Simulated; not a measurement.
Calculated with an electronic-structure code (gas phase, PBE0-D4/def2-TZVP geometries, no zero-point term in ΔE). CBS: MP2 limit from def2 TZ/QZ plus the TZ coupled-cluster correction, frozen cores. This one scheme is used for every species. Functionals use def2-TZVPP. B3LYP here is the variant with VWN-RPA as its local correlation; programs differ in this. For Br, Ga outer-core shells are correlated without core-valence functions, which leaves a few kJ/mol of doubt a bond. Scalar relativity is left out up to krypton. Each species was taken in one conformer, which may not be the lowest.

Reaction (ligand exchange at a Ga–Br bond): `C[SiH2][GaH][Br]` + NH₃ → `C[SiH2][GaH][NH2]` + HBr

`C[SiH2][GaH][Br]`:

Z-matrix (Å, degrees):
```
C
Si 1 1.872
H 1 1.092 2 110.6
H 1 1.092 2 110.8 3 120.4
H 1 1.092 2 110.6 3 -119.2
Ga 2 2.406 1 111.3 3 59.6
H 2 1.492 1 111.1 3 -179.8
H 2 1.492 1 111.1 3 -60.9
Br 6 2.318 2 113.6 1 -0.4
H 6 1.566 2 133.9 1 179.6
```

NH₃:

```xyz
4

N     0.081    0.232    0.138
H     0.873   -0.301   -0.198
H    -0.463   -0.385    0.728
H    -0.491    0.454   -0.668
```

`C[SiH2][GaH][NH2]`:

Cartesian coordinates in Å:
```
C -1.776 -0.486 1.310
Si -0.720 0.700 0.300
Ga 0.829 -0.429 -1.154
N 2.548 0.163 -1.187
H -2.487 0.062 1.932
H -1.155 -1.101 1.965
H -2.341 -1.154 0.656
H -1.616 1.563 -0.528
H 0.015 1.619 1.219
H 0.546 -1.646 -2.107
H 2.889 0.933 -0.636
H 3.268 -0.225 -1.772
```

HBr:

Z-matrix (Å, degrees):
```
Br
H 1 1.420
```

```json
{"level": "BLYP-D4", "ΔE (kJ/mol)": "93.2"}
{"level": "r2SCAN", "ΔE (kJ/mol)": "97.7"}
{"level": "B3LYP", "ΔE (kJ/mol)": "96.5"}
{"level": "r2SCANh", "ΔE (kJ/mol)": "99.6"}
```

(1) What does CCSD(T)/CBS give? (Estimate.)

(2) What do rigid-rotor, harmonic-oscillator terms from PBE0-D4/def2-TZVP frequencies (298.15 K, 1 bar) make of the CCSD(T)/CBS value? (An estimate is asked.)

Largest T1 diagnostic among the species: 0.014.

Results:

(1) The program gave: +93.1 kJ/mol. The listed levels differ from it by 0.1, 4.6, 3.4, 6.5 kJ/mol.

(2) The program gave: ΔZPE = -9.5 kJ/mol, ΔH = +83.0 kJ/mol, ΔS = -9 J/(mol·K), ΔG = +85.7 kJ/mol. Modes under 50 cm⁻¹ make the entropy rough.

From PBE to PBE0 (25 % exact exchange), in def2-TZVPP and without D4, ΔE moves by +5.9 kJ/mol. Leaving LDA and LC-ωPBE aside and taking each functional with its dispersion term where it has one, the values, not all of them listed here, spread over 13.6 kJ/mol, from CAM-B3LYP-D4 to BHLYP-D4. LDA lies −10.2 kJ/mol from PBE without D4. At CCSD(T), def2-SVP lies −10.0 kJ/mol from the extrapolated value and def2-TZVPP −0.7 kJ/mol.

CCSD(T)/CBS has its own doubt, a few kJ/mol and more with outer-core shells, so smaller differences from it don't rank the levels.

Wall-clock times of runs on species here (2 to 12 atoms): BLYP-D4/def2-TZVPP single point (4 runs), 0.44 to 2.6 s each; PBE0-D4/def2-TZVPP single point (4 runs), 0.46 to 3.9 s each; CAM-B3LYP-D4/def2-TZVPP single point (4 runs), 0.53 to 4.6 s each; B3LYP-D4/def2-TZVPP single point (4 runs), 0.55 to 6 s each; PBE0-D4/def2-TZVP relaxation (4 runs), 2.4 s to 2.2 min each; CCSD(T)/def2-TZVPP single point (4 runs), 0.89 s to 3.8 min each. They ran on 2 to 4 threads of various AMD EPYC and Arm Neoverse processors. The hosts were shared, and the program was a development build.
